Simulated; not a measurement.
All-electron atom: Cm8+ in [Rn] 7s2 (not the ground configuration). All-electron calculation, Dirac Kohn-Sham, PBE, spin-unpolarised, spherical densities, finite nucleus; Fermi nuclear charge, rms radius 5.8153 fm. Program: a radial shooting solver on a logarithmic mesh with Libxc functionals.

Normalised radial functions P(r) = r R(r) (large component), r in bohr:

```
   r/bohr * 5p3/2, o 5d3/2 (the largest magnitude, 1.42, reaches the edge; | marks zero, & curves that meet)
 0.001731                             &
 0.002346                             &
 0.003179                             o*
 0.004274                             o*
 0.005793                             o*
 0.007851                             o *
  0.01056                             o   *
  0.01431                             |o   *
  0.01923                             |o     *
  0.02607                             |  o    *
  0.03533                             |    o  *
   0.0475                             |    * o
  0.06437                           * |         o
  0.08724                    *        |         o
   0.1173                  *          |     o
    0.159                          o* |
   0.2137                o            |          *
   0.2896                o            |              *
   0.3925                             &
   0.5278        *                    |                 o
   0.7153  *                          |                         o
   0.9616            *                |                  o
    1.303                        *    |       o
    1.766                            *| o
    2.375                             &
    3.218                             &
    4.362                             &
    5.864                             &
```

5p3/2: eigenvalue -370.89 eV, 3 radial nodes at r = 0.0593, 0.167, 0.391 bohr, <r> = 0.703 bohr, 90 % of the charge inside 0.996 bohr. 5d3/2: eigenvalue -266.54 eV, 2 radial nodes at r = 0.144, 0.391 bohr, <r> = 0.764 bohr, 90 % of the charge inside 1.10 bohr.

The calculation behind this took 0.19 s of wall time on one thread (processor not recorded).
